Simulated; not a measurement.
Results of a calculation; reference values are marked as such.
Cr I, 24 electrons, occupied as [Ar] 4s(up 0.5, down 0.5) 3d(up 4.25, down 0.75) (fractional occupations, a model configuration).

Code: a radial shooting solver on a logarithmic mesh with Libxc functionals. Model: non-relativistic Kohn-Sham, SCAN, spin-polarised, spherical densities, point nucleus; meta-GGA in the generalised Kohn-Sham scheme.

Energy parts (eV):
| part | energy |
|---|---|
| total | -28419.823 |
| kinetic | 28395.899 |
| electron-nucleus | -67529.588 |
| Hartree | 12039.328 |
| exchange-correlation | -1325.462 |

Orbitals (lengths in bohr, moments of r in powers of bohr):
| orbital | occ. | eigenvalue (eV) | <r^2> |
|---|---|---|---|
| 1s up | 1 | -5855.771 | 0.005531 |
| 1s down | 1 | -5855.786 | 0.005531 |
| 2s up | 1 | -666.6949 | 0.1031 |
| 2s down | 1 | -664.9931 | 0.1027 |
| 2p up | 3 | -564.9849 | 0.08379 |
| 2p down | 3 | -563.7317 | 0.08337 |
| 3s up | 1 | -76.9842 | 0.9537 |
| 3s down | 1 | -72.8001 | 0.9600 |
| 3p up | 3 | -48.2805 | 1.106 |
| 3p down | 3 | -44.1361 | 1.118 |
| 3d up | 4.25 | -4.2578 | 2.794 |
| 3d down | 0.75 | -0.7447 | 6.264 |
| 4s up | 0.5 | -4.3728 | 12.80 |
| 4s down | 0.5 | -3.5098 | 16.59 |

The highest occupied level is 3d down at -0.745 eV. Virial ratio -V/T = 2.00084. The electron density at the nucleus is 9316 e/bohr^3. The spin density at the nucleus is -0.077 e/bohr^3 (1s 0.016, 2s -1.343, 3s 0.639, 4s 0.610), a Fermi contact field of -4.02 T.

Run time: the calculation behind this took 0.21 s (wall time) on one thread (processor not recorded).
